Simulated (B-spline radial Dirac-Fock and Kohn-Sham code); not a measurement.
## Auger decay of the 3p3/2 hole in Fm⁶⁺

System: fermium as Fm⁶⁺, 1s2 2s2 2p6 3s2 3p6 3d10 4s2 4p6 4d10 4f14 5s2 5p6 5d10 5f8 6s2 6p6.

The run's input, task.json:

```json
{"items": [{
  "Z": 100,
  "q": 6,
  "cfg": [[1, 0, 2], [2, 0, 2], [2, 1, 6], [3, 0, 2], [3, 1, 6], [3, 2, 10], [4, 0, 2], [4, 1, 6], [4, 2, 10], [4, 3, 14], [5, 0, 2], [5, 1, 6], [5, 2, 10], [5, 3, 8], [6, 0, 2], [6, 1, 6]],
  "A": 257,
  "rrms": 5.8852,
  "do": ["binding", "quiet", "decay"],
  "holes": ["K", "L1", "L2", "L3", "M1", "M2", "M3", "M4", "M5", "N1", "N2", "N3", "N4", "N5", "N6", "N7"]
}]}
```

Launch: `python xray_run.py task.json out`

The computed values come from an atomic code on a B-spline grid: independent-particle rates on relativistic LDA orbitals of the hole state (multipoles up to L = 3, Coulomb Auger matrix elements, transition energies from Dirac-Fock). Kinetic energies are configuration averages from the vacuum level; the two-hole energies are estimated from single-hole states.

| transition | kinetic energy (eV) | width (meV) | share (%) |
| --- | --- | --- | --- |
| M3-M5N6 | 171.1 | 2940 | 25.0 |
| M3-M5N7 | 191.9 | 3570 | 30.3 |
| M3-M4O3 | 254.6 | 152 | 1.3 |
| M3-M5O1 | 330.7 | 351 | 3.0 |
| M3-M5O2 | 415.5 | 388 | 3.3 |
| M3-M5O3 | 515.0 | 353 | 3.0 |
| M3-M5O4 | 642.7 | 123 | 1.0 |
| M3-M5O5 | 658.3 | 187 | 1.6 |
| M3-M5O6 | 800.2 | 142 | 1.2 |
| M3-M5O7 | 802.9 | 162 | 1.4 |
| M3-N3N3 | 2501.4 | 144 | 1.2 |
| M3-N3N4 | 2814.1 | 220 | 1.9 |
| M3-N3N5 | 2884.4 | 281 | 2.4 |
| M3-N3N6 | 3293.0 | 221 | 1.9 |
| M3-N3N7 | 3312.2 | 251 | 2.1 |
| M3-N6N7 | 4102.1 | 268 | 2.3 |

Coster-Kronig rates are the weakest part of this model and often come out 1.5 to 2.5 times too large. The listed channels hold 83 % of the non-radiative rate. Summed by principal shells, of 11.8 eV in all: MMN 55.2 %, MNN 18.7 %, MMO 17.6 %, MNO 5.2 %, MMP 2.3 %, MNP 0.5 %.
